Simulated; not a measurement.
Reaction (cleavage of the B–Si bond): `B[SiH](C)CF` + `CC=N` → `BN=CC` + `C[SiH2]CF`

Calculated with an electronic-structure code (gas phase, PBE0-D4/def2-TZVP geometries, no zero-point term in ΔE). CCSD(T)/CBS adds triple-zeta CCSD(T) − MP2 to the extrapolated MP2 energy (def2 sets, frozen cores). Functionals use def2-TZVPP. One conformer a species, not always the lowest.

`B[SiH](C)CF`:

Z-matrix (Å, degrees):
```
Si
C 1 1.873
C 1 1.901 2 109.7
B 1 2.010 2 115.2 3 -126.1
H 1 1.501 2 110.1 3 115.8
H 2 1.093 1 110.3 3 59.9
H 2 1.092 1 110.9 3 179.5
H 2 1.092 1 111.3 3 -59.9
F 3 1.398 1 109.4 2 -64.9
H 3 1.095 1 111.6 2 175.8
H 3 1.095 1 112.2 2 54.5
H 4 1.197 1 122.3 2 -25.5
H 4 1.197 1 120.7 2 157.7
```

`CC=N`:

```xyz
8

C    -0.033    0.355    0.738
C     0.261    0.046   -0.692
N    -0.118   -0.953   -1.365
H    -0.545    1.319    0.820
H    -0.655   -0.416    1.197
H     0.898    0.445    1.306
H     0.883    0.781   -1.215
H    -0.690   -1.577   -0.790
```

`BN=CC`:

Cartesian coordinates in Å:
```
B -0.857 0.431 1.859
N -0.138 -0.072 0.831
C 0.515 -0.523 -0.126
C 0.407 -0.032 -1.532
H -1.922 -0.055 2.113
H -0.407 1.348 2.487
H 1.227 -1.339 0.051
H 0.108 -0.852 -2.192
H -0.316 0.778 -1.608
H 1.383 0.316 -1.883
```

`C[SiH2]CF`:

```xyz
11

C     1.251    0.114    0.962
Si   -0.348    0.657    0.167
C    -0.917   -0.615   -1.119
F    -1.052   -1.870   -0.525
H     1.562    0.817    1.737
H     2.052    0.046    0.222
H     1.127   -0.869    1.422
H    -1.418    0.817    1.188
H    -0.184    1.951   -0.556
H    -0.193   -0.706   -1.937
H    -1.881   -0.342   -1.560
```

| level | ΔE (eV) |
| --- | --- |
| revPBE-D4 | -1.59 |
| r2SCAN-D4 | -1.65 |
| PBE-QIDH | -1.54 |
| PBE | -1.67 |
| CCSD/def2-SVP | -1.64 |
| CCSD(T)/def2-SVP | -1.67 |
| CCSD(T)/def2-TZVPP | -1.48 |
| CCSD/CBS(def2) | -1.47 |

Task: What does CCSD(T)/CBS give? (Best estimate.)

Result: The calculation gave: -1.49 eV. The listed levels differ from it by -0.10, -0.16, -0.05, -0.18, -0.15, -0.18, 0.01, 0.02 eV.

Task: What do rigid-rotor, harmonic-oscillator terms from PBE0-D4/def2-TZVP frequencies (298.15 K, 1 bar) make of the CCSD(T)/CBS value? (An estimate is asked.)

Result: Computed: ΔZPE = -0.02 eV, ΔH = -1.53 eV, ΔS = -11 J/(mol·K), ΔG = -1.49 eV.

Largest T1 diagnostic among the species: 0.015.

At CCSD(T), def2-SVP lies −0.18 eV from the extrapolated value and def2-TZVPP +0.01 eV. From PBE to PBE0 (25 % exact exchange), in def2-TZVPP and without D4, ΔE moves by +0.08 eV. Leaving LDA and LC-ωPBE aside and taking each functional with its dispersion term where it has one, the values, not all of them listed here, spread over 0.21 eV, from BLYP-D4 to ωB97X-V. LDA lies −0.21 eV from PBE without D4.

CCSD(T)/CBS has its own doubt, a few kJ/mol and more with outer-core shells, so smaller differences from it don't rank the levels.

Wall times of runs on species here (8 to 13 atoms): revPBE-D4/def2-TZVPP single point (4 runs), 0.85 to 2.7 s each; PBE-D4/def2-TZVPP single point (4 runs), 1.1 to 3.5 s each; LC-wPBE/def2-TZVPP single point (3 runs), 2.1 to 3.6 s each; r2SCAN-D4/def2-TZVPP single point (4 runs), 1.8 to 7 s each; PBE0-D4/def2-TZVP relaxation (4 runs), 18 to 51 s each; CCSD(T)/def2-TZVPP single point (4 runs), 12 s to 8.8 min each. They ran on 2 to 4 threads of Arm Neoverse V1 or Arm Neoverse V2 (where recorded). Some hosts were shared with other jobs. The program was a development build.
